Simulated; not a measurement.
Dy3+, configuration [Kr] 4d10 4f9 5s2 5p5 5d1 (not the ground configuration).

Calculated with a radial shooting solver on a logarithmic mesh with Libxc functionals: scalar-relativistic Kohn-Sham, SCAN, spin-polarised, spherical densities, finite nucleus; open shells are filled with parallel spins first (spin-orbit coupling, left out, can overturn this in heavy ions); meta-GGA in the generalised Kohn-Sham scheme; Fermi nuclear charge, rms radius 5.2218 fm.

Energy parts (hartree):
| part | energy |
|---|---|
| total | -12155.6375 |
| kinetic | 13113.0101 |
| electron-nucleus | -29665.5432 |
| Hartree | 4660.1369 |
| exchange-correlation | -263.2412 |

Orbitals (lengths in bohr, moments of r in powers of bohr; <r^-3> diverges for s and p1/2; r(90%) holds 90 % of the orbital's charge):
orbital	occ.	eigenvalue (hartree)	<r^2>	<r^4>	<r^-3>	r(90%)
1s up	1	-1975.768	0.0006095	9.927e-07	-	0.0382
1s down	1	-1975.765	0.0006095	9.927e-07	-	0.0382
2s up	1	-330.9387	0.009513	0.0001558	-	0.139
2s down	1	-330.9322	0.009512	0.0001558	-	0.139
2p up	3	-293.6352	0.007708	0.0001176	12810	0.129
2p down	3	-293.6286	0.007707	0.0001176	12810	0.129
3s up	1	-75.09546	0.06272	0.005940	-	0.344
3s down	1	-75.00173	0.06261	0.005917	-	0.343
3p up	3	-63.56331	0.06311	0.006269	2727	0.349
3p down	3	-63.46564	0.06297	0.006242	2734	0.349
3d up	5	-48.72902	0.05296	0.004987	363.8	0.330
3d down	5	-48.64792	0.05281	0.004956	364.7	0.330
4s up	1	-16.14591	0.3158	0.1447	-	0.759
4s down	1	-15.93450	0.3165	0.1455	-	0.760
4p up	3	-12.32506	0.3569	0.1902	610.5	0.814
4p down	3	-12.11505	0.3579	0.1915	607.5	0.815
4d up	5	-7.11139	0.4276	0.2970	68.79	0.912
4d down	5	-6.89714	0.4300	0.3014	68.34	0.915
4f up	7	-1.45787	0.7997	1.604	9.801	1.34
4f down	2	-1.24358	0.8532	1.917	9.548	1.39
5s up	1	-3.05040	1.791	4.700	-	1.81
5s down	1	-2.91549	1.826	4.900	-	1.83
5p up	3	-2.11226	2.399	8.675	86.85	2.12
5p down	2	-1.98767	2.458	9.136	84.14	2.15
5d up	1	-0.99376	4.704	35.76	5.591	3.03

The highest occupied level is 5d up at -27.042 eV. Summed over all electrons, <r^2> = 35.90 bohr^2, which gives a Langevin (diamagnetic) susceptibility term of -28.4 x 10^-6 cm^3/mol.

Empty levels of this run are not shown, since the potential may be unsettled where no density lies.

The calculation behind this took 0.24 s on one thread (processor not recorded).
